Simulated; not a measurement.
Reactions of CH₅GeNS (`N=[CH][GeH2][SH]`).

Gas-phase electronic energies from the program, PBE0-D4/def2-TZVP geometries. CCSD(T)/CBS adds triple-zeta CCSD(T) − MP2 to the extrapolated MP2 energy (def2 sets, frozen cores). This one scheme is used for every species. DFT in def2-TZVPP. For Ge outer-core shells are correlated without core-valence functions, which leaves a few kJ/mol of doubt a bond. Scalar relativity is left out up to krypton. One conformer a species, not always the lowest.

```csv
reaction,ωB97M-V (kcal/mol)
`N=[CH][GeH2][SH]` → `[GeH2]` + `N=CS`,48.9
`N=[CH][GeH2][SH]` + H₂ → `[SH][GeH3]` + `C=N`,-8.7
`N=[CH][GeH2][SH]` + H₂S → `[SH][GeH2][SH]` + `C=N`,-15.2
`N=[CH][GeH2][SH]` + `CCl` → `N=[CH][GeH2][CH2]Cl` + H₂S,16.4
```

(1) Give the CCSD(T)/CBS values in the same order. (Estimate.)

Largest T1 diagnostic: 0.014, for `N=CS`.

Results:

(1) The program gave: 51.9, -8.0, -15.0, 15.7 kcal/mol.

Wall-clock times of runs on species here: PBE0-D4/def2-TZVP vibrational analysis (7 runs), 0.15 to 44 s each. They ran on 2 to 4 threads of Arm Neoverse V2 (where recorded). Some shared hosts; development build.
